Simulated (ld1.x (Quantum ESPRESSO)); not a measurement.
# Pseudopotential generation for europium: TM, PBE, fully relativistic.

ld1.x (Quantum ESPRESSO) 7.5 input, shortened:

```
&input
   title='Eu', zed=63., rel=2, dft='PBE', iswitch=3,
   config='[Xe] 4f7 5d1 6s1 6p0', rel_dist='average'
 /
 &inputp
   pseudotype=2, tm=.true., lloc=-1, rcloc=2.75,
   nlcc=.true., rcore=0.45
 /
4
5S  1  0   2.00   0.00  1.90  1.90  0.0
5P  2  1   6.00   0.00  1.85  1.85  0.0
5D  3  2   1.00   0.00  3.00  3.00  0.0
4F  4  3   7.00   0.00  0.80  0.80  0.0
 &test
   configts(1)='4f7 5s2 5p6 5d1 6s1 6p0'
 /
```

Open shells are filled in proportion to 2j + 1 (rel_dist='average').

Occupied shells without a wave of their own: 6s. They enter only through the test configuration that unscreens the potential, and ld1.x also counts them in the model core charge.

**Question.** Does the generator finish with these settings?

**Answer.** No. ld1.x (Quantum ESPRESSO) 7.5 stopped with "run_pseudo: Errors in PS-KS equation": the pseudo-atom solver did not find the valence states with the expected number of nodes, which is the usual sign of a ghost state. Before that it printed "Warning: n=4, l=3 expected 0 nodes, found 1".

Time and hardware: the calculation behind this lasted 1.8 s of wall time on one thread (processor not recorded).
